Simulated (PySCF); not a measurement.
F2H2OSeSi. Atoms are numbered in the order given.

```xyz
7

O     -1.0117     1.5825     0.9806
Si    -0.7367     0.0870     0.3856
F     -1.8390    -0.3383    -0.7044
F     -0.9053    -0.8942     1.6410
Se     1.2344    -0.1606    -0.6643
H     -0.8255     2.3292     0.4037
H      1.9642     0.3455     0.5095
```
Charge 0, spin multiplicity 1.

Coordinates come from a PBE0-D3(BJ)/def2-SVP optimisation. This is a generated structure with no PubChem entry under its InChIKey; it may be hypothetical. The values are those of a single conformer.

These are PBE/def2-TZVP (PySCF) values and carry that method's errors.

ESP charges are fitted to the potential on shells at 1.4 to 2.0 van der Waals radii. Atomic charges (e):

| atom | meta-Löwdin | IAO | ESP fit | Löwdin | Mulliken |
|---|---|---|---|---|---|
| O1 | -0.71 | -0.77 | -0.47 | -0.06 | -0.44 |
| Si2 | ? | 1.54 | 0.46 | -0.44 | 0.70 |
| F3 | -0.47 | -0.51 | -0.15 | 0.05 | -0.26 |
| F4 | -0.47 | -0.50 | -0.18 | 0.05 | -0.26 |
| Se5 | -0.22 | -0.23 | -0.17 | 0.14 | -0.22 |
| H6 | ? | 0.39 | 0.36 | 0.19 | 0.32 |
| H7 | ? | 0.08 | 0.14 | 0.07 | 0.14 |

Problem. Some entries are withheld; supply them. (Estimate from the structure and the level; the computed values follow.)

Solution. 
- Si2, meta-Löwdin: 1.42
- H6, meta-Löwdin: 0.37
- H7, meta-Löwdin: 0.09

Problem. Give the Mayer and Wiberg (Löwdin basis) orders of the bonds. (An estimate is asked for; the answer gives what the named calculation found.)

Solution. 
```json
[
 {"bond": "O1–Si2", "Mayer": "1.29", "Wiberg": "1.74"},
 {"bond": "Si2–F3", "Mayer": "1.16", "Wiberg": "1.74"},
 {"bond": "Si2–F4", "Mayer": "1.19", "Wiberg": "1.75"},
 {"bond": "Si2–Se5", "Mayer": "1.18", "Wiberg": "1.61"},
 {"bond": "O1–H6", "Mayer": "0.87", "Wiberg": "1.01"},
 {"bond": "Se5–H7", "Mayer": "0.94", "Wiberg": "1.00"}
]
```
